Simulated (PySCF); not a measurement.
## Highest orbital energy against ionisation energy along the 6p block

Calculated with PySCF 2.14, no spin-orbit coupling. Each cell gives −ε(HOMO) / ΔSCF in eV; NIST values include spin-orbit coupling, (s) semi-empirical, (t) theoretical.

```csv
species,UHF,LDA,PBE,PBE0,r2SCAN,NIST (lowest levels)
"Tl⁺ (aug-cc-pVTZ-DK3, spin-free X2C)",18.713 / 18.356,16.640 / 20.951,16.265 / 20.510,17.117 / 20.180,16.491 / 20.348,20.428
"Pb⁺ (aug-cc-pVTZ-DK3, spin-free X2C)",13.485 / 13.224,10.328 / 13.940,10.218 / 13.723,11.187 / 13.753,10.519 / 13.820,15.032
"Bi⁺ (aug-cc-pVTZ-DK3, spin-free X2C)",15.685 / 15.330,12.118 / 16.004,12.004 / 15.778,13.091 / 15.841,12.365 / 15.921,16.703
"Po⁺ (aug-cc-pVTZ-DK3, spin-free X2C)",17.929 / 17.498,13.913 / 18.066,13.810 / 17.849,15.021 / 17.957,14.254 / 18.079,19.3 ± 1.7 (s)
"At⁺ (aug-cc-pVTZ-DK3, spin-free X2C)",17.291 / 16.646,13.950 / 18.071,13.739 / 17.722,14.873 / 17.726,13.983 / 17.661,17.88 ± 0.02 (s)
"Rn⁺ (aug-cc-pVTZ-DK3, spin-free X2C)",19.567 / 18.843,15.799 / 20.171,15.589 / 19.818,16.841 / 19.861,15.894 / 19.804,18.99 ± 0.06 (t)
```

**Question.** How far is −ε(HOMO) from ΔSCF on average for each method, and why?

**Answer.** UHF 0.46 eV; LDA -4.08 eV; PBE -3.96 eV; PBE0 -2.86 eV; r2SCAN -3.69 eV. Hartree-Fock orbital energies lack relaxation and so exceed the ΔSCF value; semilocal functionals have convex E(N) from self-interaction, so their HOMO lies far too high; exact exchange moves hybrids part of the way back.

Timing: 5 of the runs behind this (PySCF) took 2.8 to 32 s of wall time each (median 10 s), on one thread of Arm Neoverse N1 or Arm Neoverse V1. The hosts were shared with other jobs. Work shared with other runs, such as the integrals, isn't counted.
